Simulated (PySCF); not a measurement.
# Es(88+): ionisation energy

Es(88+) [Ne] 3s1 (2S) → Es(89+) [Ne] (1S), as a difference of total energies. Calculation: PySCF 2.14, in an even-tempered Gaussian basis (16 s from 35 bohr⁻², ratio 2.5; 13 p from 45 bohr⁻², ratio 2.5; 4 d from 160 bohr⁻², ratio 2.7; 4 f from 240 bohr⁻², ratio 2.7); scalar relativity by spin-free X2C-1e. Correlated levels: outer shells: 1s2 frozen; virtual orbitals above 40 to 60 times the deepest correlated orbital energy dropped. The calculations carry no spin-orbit coupling.

| method | ionisation energy (eV) |
| --- | --- |
| UHF | 14679.0 |
| LDA | 14683.3 |
| PBE | 14693.7 |
| PBE0 | 14690.1 |
| r2SCAN | 14678.2 |
| PW91 | 14694.8 |
| M06-L | 14672.9 |
| MP2 (outer shells) | 14679.9 |
| SCS-MP2 (outer shells) | 14679.8 |

Breit and QED terms and the two-electron picture change are absent.

For comparison: 14700 ± 300 eV (theoretical estimate listed by NIST; NIST Atomic Spectra Database, ionization energies).
